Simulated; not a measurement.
## One elementary step

Start structure (C3H10Cl2HfN2, closed shell), relaxed at PBE0-D4/def2-TZVP:

| atom | x (Å) | y (Å) | z (Å) |
| --- | --- | --- | --- |
| Hf1 | 0.3070 | -1.3445 | -0.0361 |
| N2 | 1.3380 | -0.4897 | -1.5290 |
| C3 | 0.7910 | 0.1411 | -2.7160 |
| N4 | -0.3950 | 0.1766 | 1.0635 |
| C5 | -1.1872 | -0.2487 | 2.1976 |
| C6 | -0.2859 | 1.6076 | 0.9542 |
| H7 | 0.3175 | 1.8779 | 0.0863 |
| Cl8 | 1.7617 | -2.6480 | 1.3054 |
| Cl9 | -1.5769 | -2.5071 | -0.8956 |
| H10 | 2.3507 | -0.4921 | -1.5385 |
| H11 | -0.3019 | 0.1034 | -2.6920 |
| H12 | 1.0779 | 1.1962 | -2.7899 |
| H13 | 1.1078 | -0.3642 | -3.6347 |
| H14 | -1.2495 | -1.3445 | 2.2514 |
| H15 | -2.2180 | 0.1249 | 2.1352 |
| H16 | -0.7516 | 0.0920 | 3.1462 |
| H17 | -1.2735 | 2.0777 | 0.8461 |
| H18 | 0.1879 | 2.0418 | 1.8457 |

The step: C₃H₁₀Cl₂HfN₂ ([CH3][NH][Hf]([Cl])([Cl])[N]([CH3])[CH3]) → C₂H₅Cl₂HfN ([CH3][N]1[CH2][Hf]1([Cl])[Cl]) + CH₅N ([CH3][NH2]) (still joined by a long Hf–N bond); bonds formed: Hf1–C6, N2–H7; bonds broken: C6–H7; bonds weakened to dative contacts: Hf1–N2. Program: an electronic-structure code. Basis: def2-TZVPP and def2-QZVPP. Cores are frozen in the correlated methods. Core potentials replace the inner electrons of the atoms past krypton. Extrapolation: Hartree–Fock as exp(−7.88 √X), correlation as X^−2.97. Energies below are by CCSD(T) at an estimated basis limit (MP2 extrapolated from triple and quadruple zeta, plus CCSD(T) − MP2 in triple zeta).

(1) What are the electronic barrier and the energy of the step, from the start structure to the end structure? (An estimate is asked for; the value comes from the calculation.)

No T1 diagnostic of these runs exceeds 0.015.

Answers

(1) By the calculation: Barrier 1.867 eV; step energy 1.037 eV (uphill); reverse barrier, their difference, 0.830 eV. Barrier and step energy count from the start structure, the reverse barrier from the end structure.

The saddle point: One imaginary mode of 1436i cm⁻¹.
```tsv
pair	start (Å)	saddle (Å)	end (Å)
Hf1–C6	3.17	2.32	2.19
N2–H7	3.04	1.30	1.02
Hf1–N2	2.01	2.20	2.34
C6–H7	1.09	1.51	3.12
```

Zero-point energy (harmonic, PBE0-D4): ZPE is 3.733 eV at the start and 3.621 eV at the saddle, so the barrier goes from 1.867 to 1.756 eV.

Labels in which every atom is bracketed show which atoms are joined, not bond orders.

For scale, one of the runs: CCSD(T)/def2-TZVPP, 435 basis functions, launched by `dft run in.yaml --threads 4 --pin off --events-out ev --progress --plain --max-ram 66560MiB --backend cuda --devices 0, --max-vram 37GiB`. The run took 28 s on 4 CPU threads of an AMD EPYC 7R13 and a share of one NVIDIA H100 (shared host), with 1.1 GiB of host memory at its peak.
